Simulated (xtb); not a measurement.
The multiplicity was assumed; other spin states weren't computed.

The numbers are results of GFN2-xTB (xtb), not measurements.

```
xtb start.xyz --ohess tight --gfn 2 --chrg 0 --uhf 0 --iterations 400

# start.xyz
8

Cr     1.219300    -0.009300    -0.000200
Cr    -1.219500    -0.006700     0.000000
O     -0.005500     1.226900     0.000600
O      0.005000    -1.225900    -0.000800
O      2.106500     0.002800     1.265900
O      2.106600     0.008400    -1.266100
O     -2.105900    -0.001300     1.266700
O     -2.106500     0.005000    -1.266100
```

Output:

```
[...]


         :::::::::::::::::::::::::::::::::::::::::::::::::::::
         ::                     SUMMARY                     ::
         :::::::::::::::::::::::::::::::::::::::::::::::::::::
         :: total energy             -28.406694615425 Eh    ::
         :: gradient norm              0.000471225239 Eh/a0 ::
         :: HOMO-LUMO gap              1.286649857156 eV    ::
         ::.................................................::
         :: SCC energy               -28.551171295224 Eh    ::
         :: -> isotropic ES            0.169065810587 Eh    ::
         :: -> anisotropic ES         -0.005284576706 Eh    ::
         :: -> anisotropic XC          0.010420388574 Eh    ::
         :: -> dispersion             -0.008968417011 Eh    ::
         :: repulsion energy           0.144476679799 Eh    ::
         :: add. restraining           0.000000000000 Eh    ::
         :: total charge               0.000000000002 e     ::
         :::::::::::::::::::::::::::::::::::::::::::::::::::::

           -------------------------------------------------
          |                Numerical Hessian                |
           -------------------------------------------------
step length          :   0.00500
SCC accuracy         :   0.30000
Hessian scale factor :   1.00000
frozen atoms in %    :   0.00000    0
RMS gradient         :   0.00047
estimated CPU  time      0.01 min
estimated wall time      0.01 min

writing file <hessian>.

 projected vibrational frequencies (cm⁻¹)
eigval :       -0.00    -0.00    -0.00    -0.00     0.00     0.00
eigval :       70.81   152.67   158.38   173.01   215.19   259.91
eigval :      271.49   318.83   342.86   390.37   409.96   418.86
eigval :      541.89   627.12   943.41   955.40  1022.73  1026.60
           -------------------------------------------------
          |                Property Printout                |
           -------------------------------------------------

    * Orbital Energies and Occupations

         #    Occupation            Energy/Eh            Energy/eV
      -------------------------------------------------------------
         1        2.0000           -0.8544599             -23.2510
       ...           ...                  ...                  ...
        12        2.0000           -0.6052927             -16.4709
        13        2.0000           -0.5961432             -16.2219
        14        2.0000           -0.5959543             -16.2167
        15        2.0000           -0.5847776             -15.9126
        16        2.0000           -0.5815165             -15.8239
        17        2.0000           -0.5637520             -15.3405
        18        2.0000           -0.5612038             -15.2711
        19        2.0000           -0.5592468             -15.2179
        20        2.0000           -0.5527357             -15.0407
        21        2.0000           -0.5468437             -14.8804
        22        2.0000           -0.5424517             -14.7609
        23        2.0000           -0.5342508             -14.5377
        24        2.0000           -0.5313896             -14.4598 (HOMO)
        25                         -0.4841061             -13.1732 (LUMO)
        26                         -0.4074059             -11.0861
        27                         -0.3901895             -10.6176
        28                         -0.3762545             -10.2384
        29                         -0.3662645              -9.9666
        30                         -0.3210238              -8.7355
        31                         -0.3110035              -8.4628
        32                         -0.3002803              -8.1710
        33                         -0.2904995              -7.9049
        34                         -0.2670573              -7.2670
        35                          0.0576611               1.5690
       ...                                ...                  ...
        42                          8.5651983             233.0709
      -------------------------------------------------------------
                  HL-Gap            0.0472834 Eh            1.2866 eV
             Fermi-level           -0.5077250 Eh          -13.8159 eV

     #   Z          covCN         q      C6AA      α(0)
     1  24 Cr       3.905     0.891   254.894    35.927
     2  24 Cr       3.905     0.891   254.894    35.927
     3   8 O        1.477    -0.310    19.334     5.928
     4   8 O        1.478    -0.310    19.336     5.928
     5   8 O        0.742    -0.291    19.658     5.942
     6   8 O        0.742    -0.291    19.658     5.942
     7   8 O        0.742    -0.291    19.657     5.942
     8   8 O        0.742    -0.291    19.657     5.942

 Mol. C6AA /au·bohr⁶  :       3220.039560
 Mol. C8AA /au·bohr⁸  :     172888.542169
 Mol. α(0) /au        :        107.476725

Wiberg/Mayer (AO) data.
largest (>0.10) Wiberg bond orders for each atom

 ---------------------------------------------------------------------------
     #   Z sym  total        # sym  WBO       # sym  WBO       # sym  WBO
 ---------------------------------------------------------------------------
     1  24 Cr   6.783 --     6 O    2.147     5 O    2.147     3 O    1.114
                             4 O    1.114     2 Cr   0.230
     2  24 Cr   6.783 --     8 O    2.147     7 O    2.147     4 O    1.116
                             3 O    1.111     1 Cr   0.230
     3   8 O    2.590 --     1 Cr   1.114     2 Cr   1.111
     4   8 O    2.592 --     2 Cr   1.116     1 Cr   1.114
     5   8 O    2.536 --     1 Cr   2.147     6 O    0.173
     6   8 O    2.536 --     1 Cr   2.147     5 O    0.173
     7   8 O    2.536 --     2 Cr   2.147     8 O    0.173
     8   8 O    2.536 --     2 Cr   2.147     7 O    0.173
 ---------------------------------------------------------------------------

Topologies differ in total number of bonds
Writing topology from bond orders to xtbtopo.mol

molecular dipole:
                 x           y           z       tot (Debye)
 q only:       -0.000      -0.006      -0.000
   full:       -0.000      -0.017      -0.000       0.043
molecular quadrupole (traceless):
                xx          xy          yy          xz          yz          zz
 q only:       -3.971      -0.005       4.477       0.000       0.009      -0.505
Molecule has the following symmetry elements: (i) 3*(C2) 3*(sigma)
It seems to be the D2h point group
  q+dip:      -14.427      -0.027       9.801       0.002       0.009       4.626
   full:      -13.504      -0.024      11.890       0.002       0.018       1.614

           -------------------------------------------------
          |                Geometry Summary                 |
           -------------------------------------------------

      molecular mass/u    :      199.9886930
   center of mass at/Å    :       -0.0000072      -0.0005181      -0.0000018
  moments of inertia/u·Å² :        0.1507593E+03   0.4873348E+03   0.5417511E+03
rotational constants/cm⁻¹ :        0.1118182E+00   0.3459148E-01   0.3111693E-01

 * 9 selected distances

     #   Z          #   Z                                           value/Å
     1  24 Cr       2  24 Cr                                      2.4404475 (max)
     1  24 Cr       3   8 O                                       1.7307144
     2  24 Cr       3   8 O                                       1.7322568
     1  24 Cr       4   8 O                                       1.7300773
     2  24 Cr       4   8 O                                       1.7286339
     1  24 Cr       5   8 O                                       1.5462097
     1  24 Cr       6   8 O                                       1.5461995
     2  24 Cr       7   8 O                                       1.5462186
     2  24 Cr       8   8 O                                       1.5461981 (min)

 * 2 distinct bonds (by element types)

   Z      Z             #   av. dist./Å        max./Å        min./Å
   8 O   24 Cr          8     1.6383135     1.7322568     1.5461981
  24 Cr  24 Cr          1     2.4404475     2.4404475     2.4404475

           -------------------------------------------------
          |               Frequency Printout                |
           -------------------------------------------------
 projected vibrational frequencies (cm⁻¹)
eigval :       -0.00    -0.00    -0.00    -0.00     0.00     0.00
eigval :       70.81   152.67   158.38   173.01   215.19   259.91
eigval :      271.49   318.83   342.86   390.37   409.96   418.86
eigval :      541.89   627.12   943.41   955.40  1022.73  1026.60
 reduced masses (amu)
   1: 29.57   2: 29.24   3: 33.98   4: 29.12   5: 26.12   6: 25.85   7: 16.23   8: 29.86
   9: 16.00  10: 16.00  11: 31.42  12: 22.88  13: 34.82  14: 22.70  15: 20.64  16: 19.43
  17: 21.76  18: 35.95  19: 21.95  20: 17.15  21: 22.69  22: 23.99  23: 26.34  24: 26.29
 IR intensities (km·mol⁻¹)
   1:  0.00   2:  0.00   3:  0.00   4:  0.00   5:  0.00   6:  0.00   7:  5.40   8:327.31
   9:  0.00  10:  0.00  11:  0.00  12:  0.00  13:  0.00  14: 30.19  15: 28.04  16:164.59
  17:  0.04  18:  0.09  19:157.05  20:  0.01  21:173.51  22:  0.00  23:102.04  24:  0.00
 Raman intensities (Ä⁴*amu⁻¹)
   1:  0.00   2:  0.00   3:  0.00   4:  0.00   5:  0.00   6:  0.00   7:  0.00   8:  0.00
   9:  0.00  10:  0.00  11:  0.00  12:  0.00  13:  0.00  14:  0.00  15:  0.00  16:  0.00
  17:  0.00  18:  0.00  19:  0.00  20:  0.00  21:  0.00  22:  0.00  23:  0.00  24:  0.00
 output can be read by thermo (or use thermo option).
 writing <g98.out> molden fake output.
 recommended (thermochemical) frequency scaling factor: 1.0
           -------------------------------------------------
          |             Thermodynamic Functions             |
           -------------------------------------------------

d2h symmetry found (for desy threshold:  0.10E+00) used in thermo

          ...................................................
          :                      SETUP                      :
          :.................................................:
          :  # frequencies                          18      :
          :  # imaginary freq.                       0      :
          :  linear?                             false      :
          :  only rotor calc.                    false      :
          :  symmetry                              d2h      :
          :  rotational number                       4      :
          :  scaling factor                  1.0000000      :
          :  rotor cutoff                   50.0000000 cm⁻¹ :
          :  imag. cutoff                  -20.0000000 cm⁻¹ :
          :.................................................:

    mode    ω/cm⁻¹     T·S(HO)/kcal·mol⁻¹    T·S(FR)/kcal·mol⁻¹   T·S(vib)
   ------------------------------------------------------------------------
       1     70.81    -1.23157 ( 80.09%)    -0.95328 ( 19.91%)    -1.17616
       2    152.67    -0.78674 ( 98.86%)    -0.72579 (  1.14%)    -0.78604
       3    158.38    -0.76596 ( 99.02%)    -0.71491 (  0.98%)    -0.76546
       4    173.01    -0.71631 ( 99.31%)    -0.68874 (  0.69%)    -0.71612
       5    215.19    -0.59605 ( 99.71%)    -0.62412 (  0.29%)    -0.59614
       6    259.91    -0.49564 ( 99.86%)    -0.56820 (  0.14%)    -0.49573
       7    271.49    -0.47307 ( 99.89%)    -0.55529 (  0.11%)    -0.47316
   ------------------------------------------------------------------------

   temp. (K)  partition function   enthalpy   heat capacity  entropy
                                   cal/mol     cal/K/mol   cal/K/mol   J/K/mol
 298.15  VIB   190.                 3956.221     24.005     23.503
         ROT  0.120E+06              888.752      2.981     26.230
         INT  0.228E+08             4844.974     26.986     49.733
         TR   0.274E+28             1481.254      4.968     41.765
         TOT                        6326.2275    31.9537    91.4981   382.8282

       T/K    H(0)-H(T)+PV         H(T)/Eh          T*S/Eh         G(T)/Eh
   ------------------------------------------------------------------------
    298.15    0.100815E-01    0.289891E-01    0.434737E-01   -0.144846E-01
   ------------------------------------------------------------------------

         :::::::::::::::::::::::::::::::::::::::::::::::::::::
         ::                  THERMODYNAMIC                  ::
         :::::::::::::::::::::::::::::::::::::::::::::::::::::
         :: total free energy         -28.421179227100 Eh   ::
         ::.................................................::
         :: total energy              -28.406694615474 Eh   ::
         :: zero point energy           0.018907615441 Eh   ::
         :: G(RRHO) w/o ZPVE           -0.033392227067 Eh   ::
         :: G(RRHO) contrib.           -0.014484611625 Eh   ::
         :::::::::::::::::::::::::::::::::::::::::::::::::::::

optimized geometry written to: xtbopt.xyz

           -------------------------------------------------
          | TOTAL ENERGY              -28.406694615474 Eh   |
          | TOTAL ENTHALPY            -28.377705514841 Eh   |
          | TOTAL FREE ENERGY         -28.421179227100 Eh   |
          | GRADIENT NORM               0.000471424583 Eh/α |
          | HOMO-LUMO GAP               1.286647698496 eV   |
           -------------------------------------------------

------------------------------------------------------------------------
```

Cost: very roughly 0.7 core-seconds.
